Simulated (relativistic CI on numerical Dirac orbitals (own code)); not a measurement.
Calculated levels, Bk VI

Calculated at this level of theory: Dirac-Coulomb-Breit CI, separate exchange-only KLI orbitals for each configuration, QED by a radiative potential, valence Slater integrals scaled by 0.75 (own radial code, finite nucleus).

Configuration list (outside the closed core [Rn]): 5f6.

The lowest level is 5f6 5D_0, with 44 % of that term; Hund's rules for 5f6 give 7F with J = 0, of which the calculation keeps J, while another term leads.

```tsv
No.	Configuration	Term	J	E (eV)	%	Next component (%)
1	5f6	5D	0	0.0000	44	31 7F
2	5f6	7F	1	0.6619	55	38 5D
3	5f6	7F	2	1.2092	71	23 5D
4	5f6	7F	3	1.6303	77	10 5D
5	5f6	7F	4	1.9617	76	9 5G
6	5f6	7F	0	2.1553	56	32 3P
7	5f6	7F	5	2.1998	67	18 5G
8	5f6	7F	6	2.2259	41	29 5G
9	5f6	5D	1	2.9512	36	35 7F
10	5f6	5L	6	2.9775	33	25 3K
11	5f6	3F	2	3.4143	33	31 5G
12	5f6	5H	3	3.5843	27	22 3G
13	5f6	5D	2	3.6425	59	14 5F
14	5f6	5L	7	3.7047	52	21 3K
15	5f6	5H	5	3.7294	20	17 3I
16	5f6	5H	4	3.7913	25	18 5I
17	5f6	5L	6	4.0049	29	19 7F
18	5f6	5D	3	4.1394	38	22 5F
19	5f6	5L	8	4.1560	58	12 3K
20	5f6	5L	10	4.2541	38	33 3M
21	5f6	5G	4	4.2899	28	20 5H
22	5f6	5G	5	4.3951	16	13 3I
23	5f6	5L	9	4.4307	62	20 3M
24	5f6	5G	2	4.4357	34	14 3D
25	5f6	5D	0	4.5399	59	18 3P
26	5f6	5G	3	4.6055	33	28 5D
27	5f6	5H	7	4.6191	35	25 5I
28	5f6	5H	4	4.6936	26	21 3H
29	5f6	5K	6	4.7556	24	17 3H
30	5f6	5H	3	4.7671	29	20 5G
```

Energies count from the lowest computed level.

The mean weight of the leading LS term, summed over parents, in these 30 levels is 43 %, and that of the leading jj configuration (from the same eigenvectors) 54 %, so jj coupling describes them better and the LS labels are nominal.

One configuration and one scale for all Slater integrals: terms of lower spin can come out thousands of cm⁻¹ low, and their order can be wrong.

LS names give the leading component of a level, which can be under half, so a name can repeat, a term be missing and a line seem to break the LS rules.

The run behind this needed 0.55 s on one thread (processor not recorded).
